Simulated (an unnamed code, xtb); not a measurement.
## Ranking isomers of C5H8N2O

9 gas-phase structures of C5H8N2O, from a drawn sample of its isomers (lower ones may exist). Each was relaxed with GFN2-xTB; where two conformers were screened, the lower at r2SCAN-D4/def2-SVP is listed:

A. `Cn1ccc(CO)n1`, a singlet
B. `COCn1cccn1`, a singlet
C. `COCc1ncc[nH]1`, a singlet
D. `CCCc1ncon1`, a singlet
E. `N#CCCCC(N)=O`, a singlet
F. `C[C@H](O)n1ccnc1`, a singlet
G. `CCCc1ncno1`, a singlet
H. `CCOc1cc[nH]n1`, a singlet
I. `OCCc1ncc[nH]1`, a singlet

Problem. Which do you expect lowest at r2SCAN-D4/def2-SVP, and how would the others follow?

Solution. Calculated order at r2SCAN-D4/def2-SVP: E (0.000), I (0.170), F (0.430), C (0.736), H (0.914), A (0.975), G (1.238), B (1.284), D (1.314) eV. Less than 1 kcal/mol parts B and D, so the order within that pair means little.

Energies above the lowest of each column, in eV; the last columns are at B3LYP-D3(BJ)/def2-SVP geometries and were run for some of them only (a dash: not run or not comparable):

| structure | GFN2-xTB | HF/STO-3G | r2SCAN-D4/def2-SVP | B3LYP-D3(BJ)/def2-SVP | CCSD(T)/def2-SVP + ΔMP2/def2-TZVPP |
| --- | --- | --- | --- | --- | --- |
| E | 0.952 | 0.645 | 0.000 | 0.000 | 0.000 |
| I | 0.073 | 0.499 | 0.170 | 0.296 | 0.459 |
| F | 0.000 | 0.574 | 0.430 | 0.555 | – |
| C | 0.321 | 0.546 | 0.736 | 0.848 | – |
| H | 0.468 | 0.637 | 0.914 | – | – |
| A | 0.524 | 1.007 | 0.975 | – | – |
| G | 0.801 | 0.000 | 1.238 | – | – |
| B | 0.653 | 0.852 | 1.284 | – | – |
| D | 0.875 | 0.088 | 1.314 | – | – |

CCSD(T)/def2-SVP + ΔMP2/def2-TZVPP puts E lowest of those it was run on; GFN2-xTB picks F, HF/STO-3G picks G. Some further structures that were screened fall inside this span and aren't listed. Flexible structures stand in one conformer each, not always the lowest. Frequencies (GFN2-xTB) were run for E, I alone. ΔMP2 is the change of the MP2 energy from the smaller to the larger basis.

Over these structures GFN2-xTB departs from r2SCAN-D4/def2-SVP by 0.308 eV on average once a common shift is removed. The r2SCAN-D4/def2-SVP energy: about 1.7 s on a shared host (unnamed code).

Hardware for the timed runs behind this: 4 threads of Arm Neoverse V2. The machines were shared, and the unnamed code was a development build.
